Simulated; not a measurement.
Results of a calculation; reference values are marked as such.
Polarisability of the radium ion Ra3+, [Hg] 6p5, at imaginary frequency. Code: a radial shooting solver on a logarithmic mesh with Libxc functionals. Model: scalar-relativistic Kohn-Sham, LDA (Slater exchange, Perdew-Wang correlation), spin-polarised, spherical densities, finite nucleus; open shells are filled with parallel spins first (spin-orbit coupling, left out, can overturn this in heavy ions); Fermi nuclear charge, rms radius 5.7211 fm. Response by self-consistent Sternheimer equations with the Hartree and adiabatic LDA kernel, the relativistic mass of each level held fixed and spin-orbit coupling left out.

| w (hartree) | alpha1(iw) (bohr^3) |
|---|---|
| 0.00266 | 10.49 |
| 0.0143 | 10.48 |
| 0.0360 | 10.47 |
| 0.0697 | 10.42 |
| 0.118 | 10.30 |
| 0.186 | 10.04 |
| 0.280 | 9.531 |
| 0.413 | 8.637 |
| 0.605 | 7.264 |
| 0.892 | 5.503 |
| 1.35 | 3.693 |
| 2.12 | 2.192 |
| 3.59 | 1.118 |
| 6.94 | 0.4314 |
| 17.5 | 0.1021 |

Static values: alpha1 = 10.49 bohr^3 (1.554 angstrom^3; uncoupled 17.55). C6 = 81.57, triple-dipole C9 = 607.1 atomic units. One-pole (London) frequency 4 C6 / (3 alpha1^2) = 0.989 hartree, against 1.432 for minus the highest occupied eigenvalue.

Timing: the run behind this took 2.7 s on one thread (processor not recorded).
